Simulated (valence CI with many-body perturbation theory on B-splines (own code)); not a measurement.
## Lv CX: key properties

Computed by relativistic CI+MBPT: five valence electrons over a frozen Dirac-Fock core [He], a basis of 9 s, 9 p, 8 d, 6 f, 3 g, 1 h functions for each j, with the one-electron correlation potential Σ1 (screened to all orders), the two-electron term Σ2, the three-electron term Σ3, Breit, model QED; selected single and double excitations, second order for the rest, scaled by the run's own slope (own B-spline code, finite nucleus).

The last digits are not significant, and no measured levels were compared; by estimate large intervals hold to a few tenths of a per cent, small ones and those within an open d or f shell to about a per cent. Among the levels kept, up to 2300 cm⁻¹ of a level comes from second order outside the variational space, and about a tenth of that is noise between levels of different J, which matters for small intervals. The start configuration was taken from a lighter ion of the sequence.

Levels are named by their leading jj configuration (3d3/2^4 stands for four electrons in 3d with j = 3/2), which in mixed levels can hold well under half, so a name can repeat and another be missing.

Rates and lifetimes use the calculated energies. Strong lines usually hold to 10 to 20 %, long lifetimes can be off by a factor of two.

**Question.** What is the ground level?

**Answer.** (2s^2 2p1/2^2 2p3/2) J=3/2, composition 50 % 2s²2p³ ²P° + 28 % 2s²2p³ ²D° + 22 % 2s²2p³ ⁴S°, g = 1.244.

**Question.** Among levels below 35248 eV, which E1 lines absorb most strongly from the ground level?

**Answer.** to (2s^2 2p1/2^2 3d5/2) J=5/2 at 0.04934 nm, f = 0.520; to (2s 2p1/2^2 2p3/2^2) J=3/2 at 0.08581 nm, f = 0.327; to (2s 2p1/2^2 2p3/2 3p1/2) J=5/2 at 0.03603 nm, f = 0.138.

**Question.** Where does the other parity begin?

**Answer.** At (2s 2p1/2^2 2p3/2^2) J=5/2, 14228 eV.

**Question.** How well does LS coupling describe the low levels?

**Answer.** Among the lowest 20 levels the leading LS term, summed over configurations, holds 61 % on average. For single configurations the figures are 61 % in LS and 100 % in jj coupling. Terms mix most in the J = 3/2 level at 24213 eV, where the leading one holds 37 %.

**Question.** What are the static dipole polarisabilities of the lowest levels?

**Answer.** (2s^2 2p1/2^2 2p3/2) J=3/2 3.73e-06 (tensor 3.4e-07) bohr³, of which the core gives 1.75e-08.

The run behind this took 33 s on one thread of Arm Neoverse N1. The host was shared with other jobs.
